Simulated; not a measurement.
## Two structures, one formula

The two ends of one reaction step of CH₇AlN₂, singlet (PBE0-D4/def2-TZVP).

A:

Al1  (-0.293, -0.487, 0.101)
N2  (1.271, 0.225, -0.966)
N3  (-0.041, -2.035, -0.537)
H4  (1.376, -0.743, -1.321)
C5  (-1.123, 0.924, 1.168)
H6  (1.106, 0.864, -1.734)
H7  (2.116, 0.514, -0.486)
H8  (-0.534, -2.901, -0.383)
H9  (-1.495, 1.738, 0.538)
H10  (-0.414, 1.361, 1.878)
H11  (-1.969, 0.539, 1.742)
(Å)

B:

```
atom    x (Å)    y (Å)    z (Å)
 Al1   0.1301  -0.1022  -0.1441
  N2   1.4671   0.7776  -0.9077
  N3  -0.1412  -1.7924  -0.6068
  H4   0.3954  -2.3174  -1.2772
  C5  -1.0169   0.7743   1.1657
  H6   2.0996   0.4109  -1.5993
  H7   1.6989   1.7359  -0.7052
  H8  -0.8730  -2.3690  -0.2262
  H9  -1.6656   1.5172   0.6913
 H10  -0.4311   1.3023   1.9238
 H11  -1.6636   0.0627   1.6858
```

Basis: def2-TZVPP; cores frozen in the correlated methods. B3LYP uses VWN-RPA correlation.

Question: Which structure is lower at CCSD(T), and by how much? (Judge from chemistry; the value comes from the calculation.)

Answer: The calculation gives: B, by 2.296 eV (electronic energy, against the other). By their contacts, A is CH₇AlN₂ ([CH3][Al]([NH])[NH3]) and B is CH₇AlN₂ ([CH3][Al]([NH2])[NH2]).

All methods give the same order:

```json
{"method": "SPW92", "E(B) − E(A) (eV)": "-2.050"}
{"method": "PBE-D4", "E(B) − E(A) (eV)": "-2.091"}
{"method": "BLYP-D4", "E(B) − E(A) (eV)": "-2.142"}
{"method": "r2SCAN-D4", "E(B) − E(A) (eV)": "-2.267"}
{"method": "B97M-V", "E(B) − E(A) (eV)": "-2.318"}
{"method": "PBE0-D4", "E(B) − E(A) (eV)": "-2.295"}
{"method": "B3LYP-D4", "E(B) − E(A) (eV)": "-2.310"}
{"method": "r2SCAN0-D4", "E(B) − E(A) (eV)": "-2.398"}
{"method": "BHLYP-D4", "E(B) − E(A) (eV)": "-2.522"}
{"method": "CAM-B3LYP-D4", "E(B) − E(A) (eV)": "-2.413"}
{"method": "wB97X-V", "E(B) − E(A) (eV)": "-2.419"}
{"method": "wB97M-V", "E(B) − E(A) (eV)": "-2.352"}
{"method": "B2PLYP", "E(B) − E(A) (eV)": "-2.285"}
{"method": "PBE-QIDH", "E(B) − E(A) (eV)": "-2.362"}
{"method": "RPA on PBE", "E(B) − E(A) (eV)": "-2.229"}
{"method": "HF", "E(B) − E(A) (eV)": "-2.781"}
{"method": "MP2", "E(B) − E(A) (eV)": "-2.266"}
{"method": "CCSD", "E(B) − E(A) (eV)": "-2.408"}
{"method": "CCSD(T)", "E(B) − E(A) (eV)": "-2.296"}
```

No T1 diagnostic of these runs exceeds 0.016.

Labels in which every atom is bracketed show which atoms are joined, not bond orders.

For scale, one of the runs: CCSD(T)/def2-TZVPP, 233 basis functions, launched by `dft run in.yaml --threads 4 --pin off --events-out ev --progress --plain --max-ram 9574MiB`. The run took 87 s on 4 CPU threads of an Intel Xeon (shared host), with 4.1 GiB of host memory at its peak.
